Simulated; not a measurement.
`PB1C[SiH]1[ZnH]` + H₂ → `PB1C[SiH2]1` + `[ZnH2]`  (hydrogenolysis of the Si–Zn bond)

Calculated with an electronic-structure code (gas phase, PBE0-D4/def2-TZVP geometries, no zero-point term in ΔE). CBS: MP2 limit from def2 TZ/QZ plus the TZ coupled-cluster correction, frozen cores. This one scheme is used for every species. Functionals use def2-TZVPP. B3LYP here is the variant with VWN-RPA as its local correlation; programs differ in this. Scalar relativity is left out up to krypton. One conformer a species, not always the lowest.

Problem. Is it downhill or uphill in electronic energy at CCSD(T)/CBS, and by how much? (Best estimate.)

Solution. Computed: Uphill: ΔE = +31.5 kJ/mol.

Problem. What do these levels give: LDA (SPW92), PBE0-D4, ωB97M-V, B2PLYP, PBE, revPBE, PBE0, B3LYP, BHLYP, LC-ωPBE, CCSD(T)/def2-TZVPP, HF/def2-QZVPP? (Best estimate.)

Solution. The calculation gave: LDA (SPW92) 31.0, PBE0-D4 32.8, ωB97M-V 22.6, B2PLYP 23.6, PBE 33.9, revPBE 33.3, PBE0 29.1, B3LYP 19.9, BHLYP 13.5, LC-ωPBE 19.0, CCSD(T)/def2-TZVPP 26.6, HF/def2-QZVPP 0.2 kJ/mol.

Largest T1 diagnostic among the species: 0.017.

Leaving LDA and LC-ωPBE aside and taking each functional with its dispersion term where it has one, the values, not all of them listed here, spread over 22.1 kJ/mol, from CAM-B3LYP-D4 to revPBE-D4. In def2-TZVPP, CCSD(T) changes the Hartree–Fock value by +26.1 kJ/mol (the triples alone add +6.1 kJ/mol) and MP2 by +31.7 kJ/mol.

Wall-clock times of runs on species here (2 to 11 atoms): CCSD(T)/def2-QZVPP single point, 0.15 s on 2 threads; PBE0-D4/def2-TZVP vibrational analysis (4 runs), 0.15 s to 4.9 min each on 2 to 4 threads. They ran on Arm Neoverse N1 or Arm Neoverse V1 (where recorded). Some hosts were shared, and the program was a development build.
